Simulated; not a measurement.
Q: All-electron calculation, scalar-relativistic Kohn-Sham, LB94 model potential, spin-polarised, spherical densities, finite nucleus; Fermi nuclear charge, rms radius of each element as measured or else 0.836 A^(1/3) + 0.57 fm. Program: a radial shooting solver on a logarithmic mesh with Libxc functionals. Response by self-consistent Sternheimer equations with the Hartree and adiabatic LDA kernel, the relativistic mass of each level held fixed and spin-orbit coupling left out. For heavy and open-shell atoms this level of theory can miss by tens of per cent. Estimate the static dipole polarisabilities of Ra8+ ([Hg]) and Rn6+ ([Hg]) and the C6 coefficients of the three pairs.

A: alpha = 3.040 and 4.381 bohr^3; C6 = 11.91 (Ra8+-Ra8+), 15.38 (Ra8+-Rn6+), 20.00 (Rn6+-Rn6+) hartree bohr^6.

Run times: two timed runs behind this took 3.2 s of wall time each, on one thread (processor not recorded).
